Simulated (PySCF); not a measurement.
## (FGe)4CH26 adamantane: computed shieldings and shifts

(FGe)4CH26 adamantane, C6H12F4Ge4.

Geometry (Å), atoms numbered from 1 in this order:
```xyz
26

Ge    0.258   -0.709    1.783
F     0.503   -1.350    3.392
C    -0.508   -2.100    0.654
Ge   -0.764   -1.378   -1.137
F    -1.448   -2.620   -2.162
C     0.949   -0.811   -1.874
Ge    1.699    0.574   -0.728
F     3.231    1.101   -1.390
C     1.977   -0.139    1.064
C     0.493    2.102   -0.651
Ge   -1.216    1.516    0.075
F    -2.315    2.875    0.147
C    -0.960    0.808    1.874
C    -1.983    0.140   -1.072
H    -1.472   -2.431    1.070
H     0.168   -2.968    0.615
H     0.808   -0.421   -2.893
H     1.638   -1.669   -1.925
H     2.670   -0.994    1.025
H     2.418    0.633    1.714
H     0.352    2.518   -1.660
H     0.926    2.887   -0.011
H    -0.542    1.588    2.529
H    -1.928    0.489    2.291
H    -2.961   -0.176   -0.674
H    -2.134    0.541   -2.086
```

GIAO calculations in PySCF 2.14.0 with density-fitted response routines on the PBE0-D3(BJ)/def2-SVP structure: isolated species, non-relativistic, equivalent atoms averaged; basis pcSseg-1 (pcSseg-2 on Ge).

Problem. Give the isotropic shieldings (ppm) with PBE0.

Solution. 
```csv
atoms,environment,PBE0
Ge1/Ge4/Ge7/Ge11,"germanium bonded to 3 C, F",1195
F2/F5/F8/F12,fluorine bonded to Ge,377.9
C3/C6/C9/C10/C13/C14,"carbon bonded to 2 Ge, 2 H",174.1
H15/H16/H17/H18/H19/H20/H21/H22/H23/H24/H25/H26,hydrogen on a carbon bonded to 2 Ge,30.37
HOMO–LUMO gap (eV),–,7.48
```

Problem. And the chemical shifts, against references computed in the same way?

Solution. 
```
                                          atoms  nucleus, reference    PBE0
                                   F2/F5/F8/F12          ¹⁹F, CFCl3  -200.6
                           C3/C6/C9/C10/C13/C14            ¹³C, TMS    10.4
H15/H16/H17/H18/H19/H20/H21/H22/H23/H24/H25/H26             ¹H, TMS    0.90
```

Relativistic effects, spin–orbit coupling among them, are left out; they matter for Ge and for the light atoms bonded to it. Unscaled 19F shifts against computed CFCl3 carry errors that often reach 10 to 50 ppm.

Run time: the PBE0/pcSseg-1 Ge:pcSseg-2 NMR shielding run behind this (26 atoms in its input) took 5.2 min on 2 threads of Intel Xeon Platinum 8259CL, with a peak memory of 4.8 GiB. The host was shared with other jobs, which can slow a run.
